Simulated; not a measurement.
Results of a calculation; reference values are marked as such.
Species: Fm+. Configuration: [Rn] 5f12 7s1. Level of theory: Dirac Kohn-Sham, LB94 model potential, spin-unpolarised, spherical densities, finite nucleus; open shells fill j = l - 1/2 first; Fermi nuclear charge, rms radius 5.89 fm (estimated from 0.836 A^(1/3) + 0.57 fm) (a radial shooting solver on a logarithmic mesh with Libxc functionals). Some entries of the table are withheld. Estimate them.

orbital  occ.  eigenvalue (eV)  <r> (bohr)  r(max) (bohr)
1s1/2       2        -142569.7     0.01199       0.006915
2s1/2       2        -27541.61     0.04940        0.04249
2p1/2       2        -26699.70     0.03940        0.02944
2p3/2       4        -20811.78     0.05080        0.03951
3s1/2       2        -7146.918      0.1292            (1)
3p1/2       2        -6747.145      0.1206         0.1109
3p3/2       4        -5362.414      0.1409         0.1306
3d3/2       4        -4724.559      0.1209        0.09972
3d5/2       6        -4458.314      0.1267         0.1049
4s1/2       2        -1915.004      0.2792         0.2676
4p1/2       2        -1727.723      0.2758         0.2625
4p3/2       4        -1353.760      0.3146         0.3000
4d3/2       4        -1054.765      0.3082         0.2867
4d5/2       6        -988.2627      0.3192         0.2970
4f5/2       6        -594.8154      0.3016         0.2475
4f7/2       8        -576.2490      0.3069         0.2520
5s1/2       2        -448.1240      0.5654         0.5423
5p1/2       2        -370.3803      0.5817            (2)
5p3/2       4        -271.9580      0.6652            (3)
5d3/2       4        -157.6725      0.7273            (4)
5d5/2       6        -143.2523      0.7558            (5)
6s1/2       2         -73.1947       1.250          1.138
6p1/2       2         -49.9516       1.391          1.231
6p3/2       4         -34.7938       1.675          1.459
5f5/2       6         -19.1561       1.088         0.8175
5f7/2       6         -17.1602       1.130         0.8352
7s1/2       1         -14.2675       3.248          2.860
6d3/2       0         -11.9715       2.597          2.050
6d5/2       0         -11.1780       2.753          2.172
7p1/2       0         -10.0237       3.964          3.455
7p3/2       0          -8.4264       4.652          4.141

Answer. 
(1) 3s1/2 r(max) (bohr): 0.1206
(2) 5p1/2 r(max) (bohr): 0.5526
(3) 5p3/2 r(max) (bohr): 0.6284
(4) 5d3/2 r(max) (bohr): 0.6654
(5) 5d5/2 r(max) (bohr): 0.6891

The run behind this took 0.21 s on one thread (processor not recorded).
